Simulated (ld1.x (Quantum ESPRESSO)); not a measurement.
# hydrogen: RRKJ pseudisation with revPBE, scalar-relativistic reference atom.

| Item | Value |
| --- | --- |
| Element | hydrogen |
| Generator | ld1.x (Quantum ESPRESSO) 7.5 |
| Type | norm-conserving RRKJ (Kleinman–Bylander form) |
| Functional | revPBE |
| Relativity | scalar-relativistic |
| Frozen core | none |
| Valence charge | 1 |
| Reference configuration | 1s1 |
| Partial waves | 1s (bound): rc 1.50 bohr; 2p channel at 0.15 Ry: rc 1.50 bohr |
| Local potential | all-electron potential smoothed inside 1.20 bohr (lloc = -1) |
| Core correction | none |

All-electron outer shells of the reference configuration (revPBE, scalar-relativistic, ld1.x):

```
shell  level (eV)  outermost node (bohr)  outermost maximum (bohr)
   1s       -6.54                      –                      1.03
```

What the tests gave:

```
Cutoffs needed : 18 Ry and 30 Ry (the cutoffs (Ry, on a coarse ladder) from which the occupation-weighted sum of valence levels, in a spherical-Bessel basis at the reference potential, stays within 10 and 1 mRy of its value at 400 Ry)
Ghost test     : no extra level below or beside the all-electron valence levels (s, p, d, f tested) (spherical-Bessel basis up to 400 Ry, 20 bohr box)
```

Generation and tests took about 0.29 s on one core of a shared server CPU.
